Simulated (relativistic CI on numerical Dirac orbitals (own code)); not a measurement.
**Calculated levels, Hs CIII**

Computed by Dirac-Coulomb-Breit CI, separate exchange-only KLI orbitals for each configuration, model QED, unscaled Slater integrals (own radial code, finite nucleus).

Configurations in the expansion (outside the closed core 1s2): 2s2 2p2, 2s 2p3, 2p4, 2s2 2p 3s, 2s2 2p 3p, 2s2 2p 3d, 2p3 3s, 2p3 3p, 2s 2p2 3s, 2p3 3d, 2s 2p2 3p, 2s2 2p 4s, 2s2 2p 4p, 2s 2p2 3d, 2s2 2p 4d, 2s2 3s2, 2s2 2p 4f, 2s2 3s 3p, 2s2 3s 3d, 2s2 2p 5s, 2s2 3p2, 2s2 2p 5p, 2s2 2p 5d, 2s2 2p 5f, 2s2 2p 5g, 2s2 3p 3d, 2s2 3d2, 2s 2p 3s2, 2s 2p2 4s, 2s 2p2 4p, 2s 2p 3s 3p, 2s 2p2 4d, 2s 2p2 4f, 2s 2p 3s 3d, 2s 2p 3p2, 2s 2p 3p 3d. Levels of other configurations are missing.

The lowest level is 2s2 2p2 3P_0, with 67 % of that term; Hund's rules for 2s2 2p2 give 3P with J = 0, in agreement.

```csv
No.,Configuration,Term,J,E (Ry),%,Next component (%),jj configuration (%)
1,2s2 2p2,3P,0,0.00,67,33 1S,2p1/2^2 (100)
2,2s2 2p2,3P,1,673.49,100,,2p1/2 2p3/2 (100)
3,2s2 2p2,1D,2,674.29,66,34 3P,2p1/2 2p3/2 (100)
4,2s 2p3(2P°),3P°,2,714.87,50,23 5S°,2s 2p3/2 (100)
5,2s 2p3(2P°),1P°,1,726.41,33,28 3D°,2s 2p3/2 (100)
6,2s2 2p2,3P,2,1355.80,66,33 1D,2p3/2^2 (99)
7,2s2 2p2,1S,0,1364.18,66,33 3P,2p3/2^2 (99)
8,2s 2p3(4S°),5S°,2,1386.77,51,45 3D°,2s 2p1/2 2p3/2^2 (100)
9,2s 2p3(2D°),3D°,3,1389.65,100,,2s 2p1/2 2p3/2^2 (100)
10,2s 2p3(2P°),3P°,0,1400.42,100,,2s 2p1/2 2p3/2^2 (100)
11,2s 2p3(2D°),1D°,2,1402.90,74,22 3D°,2s 2p1/2 2p3/2^2 (100)
12,2s 2p3(4S°),3S°,1,1403.04,53,43 3D°,2s 2p1/2 2p3/2^2 (100)
13,2s 2p3(2P°),3P°,1,1403.46,64,32 1P°,2s 2p1/2 2p3/2^2 (100)
14,2p4,3P,2,1446.72,66,33 1D,2p3/2^2 (99)
15,2p4,1S,0,1455.22,66,34 3P,2p3/2^2 (99)
16,2s2 2p 3s,3P°,0,2011.46,100,,2p1/2 3s (100)
17,2s2 2p 3s,3P°,1,2011.61,67,33 1P°,2p1/2 3s (100)
18,2s2 2p 3p,3D,1,2022.40,74,22 1P,2p1/2 3p1/2 (100)
19,2s2 2p 3p,3P,0,2030.69,66,33 1S,2p1/2 3p1/2 (98)
20,2s 2p2(3P)<4P> 3s,5P,1,2050.75,38,33 3S,2s 2p1/2^2 3s (100)
21,2s 2p2(3P)<4P> 3s,3P,0,2056.99,66,32 1S,2s 2p1/2^2 3s (98)
22,2s 2p2(1S)<2S> 3p,3P°,1,2063.28,33,19 5D°,2s 2p1/2^2 3p1/2 (100)
23,2s 2p2(1S)<2S> 3p,3P°,0,2063.85,55,38 5D°,2s 2p1/2^2 3p1/2 (100)
24,2s 2p3(2P°),3P°,2,2077.77,50,21 5S°,2s 2p3/2^3 (100)
25,2s 2p3(2P°),1P°,1,2089.27,34,27 3D°,2s 2p3/2^3 (100)
26,2p4,3P,1,2125.76,100,,2p1/2 2p3/2^3 (100)
27,2p4,1D,2,2126.56,67,33 3P,2p1/2 2p3/2^3 (100)
28,2s2 2p 3p,3D,2,2224.93,50,33 1D,2p1/2 3p3/2 (100)
29,2s2 2p 3p,3P,1,2225.16,50,30 3S,2p1/2 3p3/2 (100)
30,2s2 2p 3d,3F°,2,2232.16,75,20 1D°,2p1/2 3d3/2 (100)
31,2s2 2p 3d,3D°,1,2234.20,50,33 1P°,2p1/2 3d3/2 (100)
32,2s 2p2(1S)<2S> 3p,3P°,2,2264.36,38,17 5P°,2s 2p1/2^2 3p3/2 (99)
33,2s 2p2(3P)<4P> 3p,3D°,1,2265.55,28,27 3P°,2s 2p1/2^2 3p3/2 (100)
34,2s 2p2(1S)<2S> 3d,3D,1,2271.89,49,32 5F,2s 2p1/2^2 3d3/2 (100)
35,2s 2p2(1S)<2S> 3d,3D,2,2272.03,30,18 3F,2s 2p1/2^2 3d3/2 (100)
36,2s2 2p 3d,3F°,3,2275.45,45,33 1F°,2p1/2 3d5/2 (100)
37,2s2 2p 3d,3P°,2,2275.48,47,35 3D°,2p1/2 3d5/2 (99)
38,2s 2p2(1S)<2S> 3d,3D,3,2314.01,40,15 5D,2s 2p1/2^2 3d5/2 (100)
39,2s 2p2(1S)<2S> 3d,3D,2,2315.77,27,24 3F,2s 2p1/2^2 3d5/2 (100)
40,2s2 2p 4s,3P°,1,2689.16,67,33 1P°,2p1/2 4s (100)
41,2s2 2p 4s,3P°,0,2689.17,100,,2p1/2 4s (100)
42,2s2 2p 4p,3D,1,2693.55,74,22 1P,2p1/2 4p1/2 (100)
43,2s2 2p 4p,3P,0,2696.47,67,33 1S,2p1/2 4p1/2 (100)
44,2s2 2p 3s,3P°,2,2696.87,99,1 2p3 3s 3P°,2p3/2 3s (99)
45,2s2 2p 3s,1P°,1,2698.12,66,33 3P°,2p3/2 3s (99)
```

Energies count from the lowest computed level; ° marks odd parity. Percentages are summed over parent terms; the parents shown are those of the largest component, closed shells are left out there, and <> holds an intermediate term. Filled j subshells are mostly left out of the jj labels.

The mean weight of the leading LS term, summed over parents, in these 45 levels is 62 %, and that of the leading jj configuration (from the same eigenvectors) 100 %, so jj coupling describes them better and the LS labels are nominal.

At this charge energies of transitions that change n are usually good to better than 1 %, and those within a shell (Δn = 0) to a few per cent.

LS names give the leading component of a level, which can be under half, so a name can repeat, a term be missing and a line seem to break the LS rules.

The run behind this took 3.7 s of wall time on one thread (processor not recorded).
